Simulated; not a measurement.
Reactions of `Cl[SiH](Cl)[GeH3]`.

Isolated molecules relaxed with PBE0-D4/def2-TZVP; ΔE leaves out vibrations. CCSD(T)/CBS adds triple-zeta CCSD(T) − MP2 to the extrapolated MP2 energy (def2 sets, frozen cores). This one scheme is used for every species. Functionals use def2-TZVPP. def2 core potentials past Kr. For Ge, Sb, Se outer-core shells are correlated without core-valence functions, which leaves a few kJ/mol of doubt a bond. Scalar relativity is left out up to krypton. One conformer a species, not always the lowest.

| reaction | PBE0-D4 (kJ/mol) | CCSD(T)/CBS(def2) (kJ/mol) |
| --- | --- | --- |
| `Cl[SiH](Cl)[GeH3]` + `CS[Si](F)(F)F` → `F[SiH](Cl)[GeH3]` + `CS[Si](F)(F)Cl` | 13 | 15 |
| `Cl[SiH](Cl)[GeH3]` + `C[SiH2]SSC` → `C[SiH2]S[SiH](Cl)Cl` + `C[S][GeH3]` | -117 | -123 |
| `Cl[SiH](Cl)[GeH3]` + `[F][GeH]([F])[SeH]` → `Cl[SiH2][GeH3]` + `[F][Ge]([F])([Cl])[SeH]` | 26 | 28 |
| `Cl[SiH](Cl)[GeH3]` + `NC(F)(F)O[SiH3]` → `N[C](F)(F)[GeH3]` + `[SiH3]O[SiH](Cl)Cl` | -71 | -90 |
| `Cl[SiH](Cl)[GeH3]` + `NCc1ccccc1` → `NC[SiH](Cl)Cl` + `[GeH3][c]1ccccc1` | 11 | 3 |
| `Cl[SiH](Cl)[GeH3]` + `N[SiH](F)F` → `F[SiH](F)[NH][GeH3]` + `Cl[SiH2]Cl` | 17 | 5 |
| `Cl[SiH](Cl)[GeH3]` + `OCN[SiH3]` → `O[CH2][GeH3]` + `[SiH3]N[SiH](Cl)Cl` | -63 | -79 |
| `Cl[SiH](Cl)[GeH3]` + `[F][Sb]([SiH3])[Cl]` → `F[SiH](Cl)[GeH3]` + `[SiH3][Sb]([Cl])[Cl]` | -67 | -71 |
| `Cl[SiH](Cl)[GeH3]` + `B[CH2][AlH2]` → `B[CH2][AlH][GeH3]` + `Cl[SiH2]Cl` | -15 | -17 |
| `Cl[SiH](Cl)[GeH3]` + `CO[Si](Cl)(Cl)[SeH]` → `CO[SiH](Cl)[GeH3]` + `Cl[Si](Cl)(Cl)[SeH]` | 21 | 22 |

Largest T1 diagnostic: 0.014, for `[F][Sb]([SiH3])[Cl]`.

Wall times of runs on species here (5 to 17 atoms): PBE0-D4/def2-TZVPP single point (29 runs), 1.2 to 13 s each on 2 to 4 threads, plus one NVIDIA H100 GPU for 5 of the runs; PBE0-D4/def2-TZVP vibrational analysis (20 runs), 25 s to 7 min each on 2 to 4 threads, plus one NVIDIA H100 GPU for 2 of the runs. They ran on various AMD EPYC, Arm Neoverse and Intel Xeon processors (where recorded). Some hosts and some GPUs were shared, so the times are rough. The program was a development build.
